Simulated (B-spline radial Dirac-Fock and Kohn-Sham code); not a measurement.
**How the binding energies of Cf³⁺ add up**

System: the Cf³⁺ ion in the configuration [Rn] 5f7 6d2 (not the ground configuration); nuclear rms radius 5.8435 fm (A = 251).

The run's input, task.json:

```json
{"items": [{
  "Z": 98,
  "q": 3,
  "cfg": [[1, 0, 2], [2, 0, 2], [2, 1, 6], [3, 0, 2], [3, 1, 6], [3, 2, 10], [4, 0, 2], [4, 1, 6], [4, 2, 10], [4, 3, 14], [5, 0, 2], [5, 1, 6], [5, 2, 10], [5, 3, 7], [6, 0, 2], [6, 1, 6], [6, 2, 2]],
  "A": 251,
  "rrms": 5.8435,
  "do": ["binding"]
}]}
```

Run with: `python xray_run.py task.json out`

Method: multi-electron Dirac-Fock with separately optimised hole states, Breit and Lamb-shift corrections added in first order. Computed with a radial atomic solver. Correlation and solid-state effects are left out. Energies are counted from the vacuum level.

All terms are in eV, carry their sign (relaxation lowers the binding energy) and add up to the binding energy; ⟨r⟩ is the mean radius of the orbital in the initial state.

```csv
subshell,−ε (Koopmans),relaxation,Breit,self-energy,vacuum polarisation,binding energy,⟨r⟩ (bohr)
K,136017.0,-111.07,-599.99,-443.74,122.10,134984.3,0.012
L1,26268.7,-66.50,-77.03,-75.90,20.37,26069.6,0.051
L2,25364.4,-72.86,-127.69,-9.19,3.03,25157.7,0.041
L3,20093.3,-65.37,-64.49,-7.08,-0.58,19955.8,0.052
M1,6886.6,-38.10,-15.65,-17.85,4.82,6819.8,0.133
M2,6473.6,-39.89,-26.30,-2.65,0.80,6405.6,0.125
M3,5227.7,-35.76,-12.39,-1.93,-0.18,5177.5,0.145
M4,4587.5,-39.75,-11.31,1.06,-0.21,4537.3,0.125
M5,4346.2,-38.44,-7.49,0.47,-0.19,4300.5,0.130
N1,1897.7,-18.35,-3.72,-4.86,1.33,1872.1,0.289
N2,1706.6,-18.60,-6.38,-0.63,0.21,1681.2,0.286
N3,1367.5,-16.44,-2.54,-0.45,-0.06,1348.0,0.323
N4,1065.6,-16.87,-1.98,0.33,-0.07,1047.1,0.317
N5,1004.4,-16.25,-1.03,0.18,-0.06,987.3,0.328
N6,606.4,-17.40,-0.12,0.30,-0.05,589.2,0.313
N7,589.9,-17.06,0.30,0.24,-0.05,573.3,0.318
O1,481.5,-7.74,-0.86,-1.27,0.35,472.0,0.593
O2,401.3,-7.45,-1.45,-0.13,0.05,392.4,0.612
O3,315.4,-6.30,-0.47,-0.08,-0.02,308.6,0.688
O4,194.6,-5.56,-0.25,0.09,-0.02,188.8,0.755
O5,181.3,-5.24,-0.06,0.06,-0.02,176.1,0.781
"O6,7",50.47,-3.21,0.14,0.05,-0.01,47.43,1.063
P1,104.2,-1.76,-0.17,-0.28,0.08,102.1,1.284
P2,76.97,-1.51,-0.25,-0.02,0.01,75.19,1.397
P3,60.49,-1.03,-0.06,-0.01,-0.01,59.38,1.607
"P4,5",30.62,-0.36,0.00,0.01,0.00,30.27,2.251
```

For the deepest level, K (1s), the Breit terms make up -0.444 % of the binding energy, QED -0.238 % and orbital relaxation -0.082 %.

Spin-orbit splittings: 2p 5201.9 eV, 3p 1228.1 eV, 3d 236.8 eV, 4p 333.2 eV, 4d 59.81 eV, 4f 15.86 eV, 5p 83.80 eV, 5d 12.75 eV.
